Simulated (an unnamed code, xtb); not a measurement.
One start, two levels: S4Si2, start arrangement: chair, atoms in the order Si-S-Si-S-S-S.

```xyz
6

Si     0.0063     1.7200    -1.1087
S     -1.8217     0.8026    -0.4742
Si    -1.4903    -0.2017     1.3877
S     -0.0063    -1.7200     1.1087
S      1.8217    -0.8026     0.4742
S      1.4903     0.2017    -1.3877
```
Charge 0, spin multiplicity 1.

With GFN2-xTB as run in xtb the first stationary point (minimum) lies 11.1 kcal/mol below the start; the network of the start is kept, and the end is three-dimensional, 6 bonds (4 S with 2 neighbours, 2 Si with 2 neighbours); point group Cs.

### Question
What does PBE0-D3(BJ)/def2-TZVP, restricted in the unnamed code give from the same start?

### Answer
The same connectivity: the first stationary point (minimum) lies 24.8 kcal/mol below the start; the network of the start is kept, and the end is three-dimensional, 6 bonds (4 S with 2 neighbours, 2 Si with 2 neighbours); point group Cs.
Distances (Å): Si1–S2 2.158, Si1–S6 2.141, S2–Si3 2.158, Si3–S4 2.141, S4–S5 2.060, S5–S6 2.060; angles (°): S2–Si1–S6 106.7, Si1–S2–Si3 114.6, S2–Si3–S4 106.7, Si3–S4–S5 108.8, S4–S5–S6 104.0, Si1–S6–S5 108.8. The multiplicity was held at 1; other spin states were not compared, and one may lie lower.
PBE0-D3(BJ): Another start of this set ends 33.0 kcal/mol lower at this level (S=[Si]1S[Si]2=[S][S]12; C1). Bonds are judged by distance (1.2 times the sum of covalent radii, 1.32 for bridging hydrogen, 1.5 where pieces are held stiffly; atoms across a flat four-ring of two O, N, S or halogen bridges, and doubly bridged s-block atoms, are not joined).
